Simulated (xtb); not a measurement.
C4H11As, charge -1, doublet, at the geometry of the source list (a state made from the parent by changing its charge; the spin is typed, not shown lowest); GFN1-xTB (xtb 6.7.1).

The xtb input:
```
$ xtb mol.xyz --gfn 1 --chrg -1 --uhf 1 --acc 1000 --json

# file mol.xyz
16

C     -0.08740000     1.16880000     0.76160000
C      0.00820000    -0.09490000    -0.08360000
C     -0.10500000    -1.32450000     0.81330000
C     -1.10940000    -0.10710000    -1.12230000
As     1.77300000    -0.19690000    -1.06620000
H     -1.03760000     1.20090000     1.29690000
H     -0.02260000     2.05890000     0.13380000
H      0.71770000     1.20280000     1.49660000
H     -0.02570000    -2.24060000     0.22260000
H     -1.05540000    -1.33510000     1.34390000
H      0.69840000    -1.32720000     1.55240000
H     -1.06060000    -1.01630000    -1.72710000
H     -1.01950000     0.75420000    -1.78950000
H     -2.08880000    -0.06700000    -0.64170000
H      1.81890000     1.27520000    -1.36110000
H      2.59580000     0.04890000     0.17040000
```

Task: Predict the main parts of the log of this xtb run.

Result: 
```
   ID    Z sym.   atoms
    1    6 C      1-4
    2   33 As     5
    3    1 H      6-16

           -------------------------------------------------
          |                Calculation Setup                |
           -------------------------------------------------

           -------------------------------------------------
          |                 G F N 1 - x T B                 |
           -------------------------------------------------

          ...................................................
          :                      SETUP                      :
          :.................................................:
          :  # basis functions                  48          :
          :  # atomic orbitals                  47          :
          :  # shells                           33          :
          :  # electrons                        33          :
          :  # halogen bonds                     0          :
          :  max. iterations                   250          :
          :  Hamiltonian                  GFN1-xTB          :
          :  restarted?                      false          :
          :  GBSA solvation                  false          :
          :  PC potential                    false          :
          :  electronic temp.          300.0000000     K    :
          :  accuracy                 1000.0000000          :
          :  -> integral cutoff          0.2000000E+02      :
          :  -> integral neglect         0.1000000E-04      :
          :  -> SCF convergence          0.1000000E-02 Eh   :
          :  -> wf. convergence          0.2000000E-01 e    :
          :  Broyden damping             0.4000000          :
          :  net charge                         -1          :
          :  unpaired electrons                  1          :
          ...................................................

 iter      E             dE          RMSdq      gap      omega  full diag
   1    -16.7942219 -0.167942E+02  0.735E+00    0.34       0.0  T
   2    -16.5806222  0.213600E+00  0.523E+00    0.18       1.0  T
   3    -16.0875792  0.493043E+00  0.500E+00    0.35       1.0  T
   4    -16.9925195 -0.904940E+00  0.103E+00    0.50       1.0  T
   5    -17.0367835 -0.442640E-01  0.438E-01    0.39       1.0  T
   6    -17.0421659 -0.538234E-02  0.140E-01    0.41       1.0  T
   7    -17.0423281 -0.162202E-03  0.663E-02    0.43       1.0  T
   8    -17.0423837 -0.555999E-04  0.322E-02    0.43       1.0  T

[...]
         :: total energy             -16.849141925415 Eh    ::
[...]
     6H    -0.03562  0.01715   1.036  0.000  0.000
     7H    -0.03211  0.02096   1.032  0.000  0.000
     8H    -0.03072  0.02243   1.031  0.000  0.000
     9H    -0.06255 -0.00939   1.063  0.000  0.000
    10H    -0.03984  0.01316   1.040  0.000  0.000
    11H    -0.04558  0.00767   1.046  0.000  0.000
    12H    -0.06562 -0.01248   1.066  0.000  0.000
    13H    -0.05048  0.00258   1.050  0.000  0.000
    14H    -0.04105  0.01156   1.041  0.000  0.000
    15H    -0.13536 -0.07178   1.135  0.000  0.000
    16H    -0.13662 -0.07361   1.137  0.000  0.000

Wiberg/Mayer (AO) data.
largest (>0.10) Wiberg bond orders for each atom

 ---------------------------------------------------------------------------
     #   Z sym  total        # sym  WBO       # sym  WBO       # sym  WBO
 ---------------------------------------------------------------------------
     1   6 C    3.993 --     2 C    1.022     8 H    0.984     7 H    0.983
                             6 H    0.982
     2   6 C    3.916 --     4 C    1.024     3 C    1.024     1 C    1.022
                             5 As   0.780
     3   6 C    3.994 --     2 C    1.024    10 H    0.982    11 H    0.981
                             9 H    0.979
     4   6 C    3.994 --     2 C    1.024    14 H    0.981    13 H    0.980
                            12 H    0.978
     5  33 As   3.017 --    15 H    0.958    16 H    0.958     2 C    0.780
     6   1 H    1.047 --     1 C    0.982
     7   1 H    1.054 --     1 C    0.983
     8   1 H    1.051 --     1 C    0.984
     9   1 H    1.102 --     3 C    0.979
    10   1 H    1.058 --     3 C    0.982
    11   1 H    1.075 --     3 C    0.981
    12   1 H    1.108 --     4 C    0.978
    13   1 H    1.081 --     4 C    0.980
    14   1 H    1.060 --     4 C    0.981
    15   1 H    0.993 --     5 As   0.958
    16   1 H    0.993 --     5 As   0.958
 ---------------------------------------------------------------------------

Topologies differ in total number of bonds
Writing topology from bond orders to xtbtopo.mol

 dipole moment from electron density (au)
     X       Y       Z
  -1.9194   0.4128   1.3061  total (Debye):    5.993

           -------------------------------------------------
          | TOTAL ENERGY              -16.849141925415 Eh   |
          | GRADIENT NORM               0.071081905324 Eh/α |
          | HOMO-LUMO GAP               0.429330820046 eV   |
           -------------------------------------------------

normal termination of xtb
```
